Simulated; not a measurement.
Question: Species: Og. Configuration: [Rn] 5f14 6d10 7s2 7p6 (a chosen configuration; the ground configuration is not known). Method: scalar-relativistic Kohn-Sham, PBEsol, spin-polarised, spherical densities, point nucleus; computed with a radial shooting solver on a logarithmic mesh with Libxc functionals. Some entries of the table are withheld. Estimate them.

orbital  occ.  eigenvalue (eV)  r(max) (bohr)  <r^2> (bohr^2)
1s          2        -225988.9       0.004351       0.0001118
2s          2        -47404.04        0.03020        0.001620
2p          6        -33516.02        0.02961        0.001859
3s          2        -12865.08        0.08899         0.01076
3p          6        -9201.091         0.1007         0.01391
3d         10        -7335.636        0.08396         0.01203
4s          2        -3789.264         0.1983         0.04813
4p          6        -2612.274         0.2292         0.06470
4d         10        -1904.764         0.2325         0.07006
4f         14        -1278.071            (1)         0.06245
5s          2        -1050.546         0.3929          0.1821
5p          6        -654.4122         0.4620          0.2565
5d         10        -391.0070         0.5065          0.3242
6s          2        -226.5747         0.7603          0.7033
5f         14        -154.4372            (2)          0.4308
6p          6              (3)         0.9352           1.116
6d         10              (4)          1.148           1.915
7s          2         -28.6740          1.598           3.504
7p          6          -7.1266          2.266           8.275

Answer: 
(1) 4f r(max) (bohr): 0.1949
(2) 5f r(max) (bohr): 0.5458
(3) 6p eigenvalue (eV): -111.7689
(4) 6d eigenvalue (eV): -35.9606

Run time: the calculation behind this took 0.54 s of wall time on one thread of Arm Neoverse N1. The host was shared, so the time is rough.
